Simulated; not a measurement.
Input:

Input:
```yaml
crystal:
  periodic: [false, false, false]
  atoms:
    - {symbol: Sn, position_ang: [-0.00000000, -0.00000000, -0.53882161]}
    - {symbol: S, position_ang: [0.00000000, 0.00000000, 1.68381755]}
basis:
  gaussian:
    orbitals: def2-TZVPD
hamiltonian:
  xc: {name: B3LYP}
total_charge: -1
magnetization: {spin_polarized: true, initial_magnetization: 1}
```

**Question.** Which total energy does the run end on?

**Answer.** -612.67211 Eh (B3LYP/def2-TZVPD). The basis has 102 functions.

This state (charge -1, doublet) is run at the relaxed geometry of the species with charge 0 and multiplicity 1.
